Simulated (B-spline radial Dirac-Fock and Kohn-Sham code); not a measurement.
**The N6-O45O45 Auger spectrum of Ac⁵⁺**

System: Ac⁵⁺ in the configuration [Xe] 4f14 5d10 6s2 6p4.

The computed values come from a radial B-spline solver: Dirac-Fock ΔSCF + Breit + QED. The two-hole levels come from diagonalising the Coulomb interaction among the jj configurations; intensities are independent-particle Coulomb rates. Kinetic energies are from the vacuum level. Correlation energy is missing from these numbers. Open outer shells are spectators and are not coupled to the holes.

| kinetic energy (eV) | J | leading jj holes (weight) | leading LS term (weight) | intensity (%) |
| --- | --- | --- | --- | --- |
| 66.38 | 0 | O4O4 (0.94) | ¹S0 (0.65) | 18.3 |
| 71.55 | 2 | O4O4 (0.97) | ³F2 (0.49) | 23.3 |
| 75.84 | 4 | O4O5 (0.97) | ¹G4 (0.91) | 30.0 |
| 76.34 | 1 | O4O5 (1.00) | ³P1 (1.00) | 7.5 |
| 77.24 | 2 | O4O5 (0.96) | ³P2 (0.51) | 9.3 |
| 79.01 | 3 | O4O5 (1.00) | ³F3 (1.00) | 7.4 |
| 79.73 | 0 | O5O5 (0.94) | ³P0 (0.65) | 0.3 |
| 83.18 | 2 | O5O5 (0.99) | ¹D2 (0.49) | 2.5 |
| 84.96 | 4 | O5O5 (0.97) | ³F4 (0.91) | 1.4 |

The strongest line, by its leading LS label ¹G4, lies at 75.84 eV. The mean weight of the leading component is 0.97 in jj and 0.74 in LS coupling, so jj labels describe these levels better.

Run: 46 s of CPU time on 1 thread of Intel(R) Xeon(R) 6975P-C (shared host), peak memory 0.62 GiB.
